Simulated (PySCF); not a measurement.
Isomers of C6H8F3P, one conformer each; single-point electronic energies without zero-point terms and without any empirical dispersion term.

Level: PBE0/pcSseg-1 in PySCF, non-relativistic, each on one gas-phase PBE0-D3(BJ)/def2-SVP geometry that isn't relaxed in the solvent. The solvent is an IEF-PCM continuum (van der Waals radii × 1.2). Specific hydrogen bonds and non-electrostatic terms are outside this model.

```json
{"isomer": "`CC(C)C1=CP1C(F)(F)F`", "relative energy, gas (kcal/mol)": "0.0", "dipole (D)": "3.22"}
{"isomer": "`C=[P@@]1(C(F)=C(F)F)C[C@H]1C`", "relative energy, gas (kcal/mol)": "56.1", "dipole (D)": "2.29"}
```

Question: How do the relative energies look in chloroform (ε = 4.711)?

Answer: 
| isomer | relative energy, solvent (kcal/mol) | E(solvent) − E(gas) (kcal/mol) | dipole in solvent (D) |
| --- | --- | --- | --- |
| `CC(C)C1=CP1C(F)(F)F` | 0.0 | -2.5 | 3.75 |
| `C=[P@@]1(C(F)=C(F)F)C[C@H]1C` | 55.2 | -3.4 | 2.94 |

The order is unchanged. Conformers: `[CH3:1][CH:2]([CH3:3])[C:4]1=[CH:5][P:6]1[C:7]([F:8])([F:9])[F:10]` with C1–C2–C4–C5 0°; `[CH2:1]=[P@@:2]1([C:3]([F:4])=[C:5]([F:6])[F:7])[CH2:8][C@H:9]1[CH3:10]` with C1–P2–C3–F4 98°. `C=[P@@]1(C(F)=C(F)F)C[C@H]1C` gains most from the continuum, while `CC(C)C1=CP1C(F)(F)F` has the largest gas-phase dipole. The gains span 0.9 kcal/mol, the gas-phase energies 56.1 kcal/mol.

Time and hardware: 4 timed runs behind this (PBE0/pcSseg-1 NMR shielding; inputs of 18 atoms) took 48 to 77 s of wall time each, on one thread of Arm Neoverse N1 or Arm Neoverse V1. The hosts were shared with other jobs.
